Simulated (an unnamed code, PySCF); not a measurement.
propan-2-ylcyclopropane (C6H12), SMILES CC(C)C1CC1.

Geometry: B3LYP-D3(BJ)/def2-SVP. One conformer was computed; it need not be the lowest.

Vertical ionisation energy (IE) and electron affinity (EA) in eV. Rows of orbital energies are one-electron estimates. Where ΔSCF, EOM or ADC give a negative EA the extra electron is unbound and the value depends on the basis.

```csv
level,IE,EA
"−ε(HOMO), −ε(LUMO), B3LYP/def2-TZVP (PySCF)",7.61,-0.93
"−ε(HOMO), −ε(LUMO), PBE/def2-TZVP (PySCF)",6.54,-0.45
"ΔSCF, PBE0/def2-SVPD (unnamed code), final states of multiplicity 2 and 2",?,?
"ΔSCF, PBE/def2-SVPD (unnamed code), final states of multiplicity 2 and 2",9.55,-1.69
```

Complete the blanks. (An estimate is asked for; the answer gives what the named calculation found.)


- ΔSCF, PBE0/def2-SVPD (unnamed code), final states of multiplicity 2 and 2, IE: 9.84
- ΔSCF, PBE0/def2-SVPD (unnamed code), final states of multiplicity 2 and 2, EA: -1.91

What vertical singlet–triplet gap does ΔSCF give with PBE0/def2-SVPD (unnamed code) and with PBE/def2-SVPD (unnamed code)? (An estimate is asked for; the answer gives what the named calculation found.)

7.53 and 7.05 eV (triplet above singlet where positive).
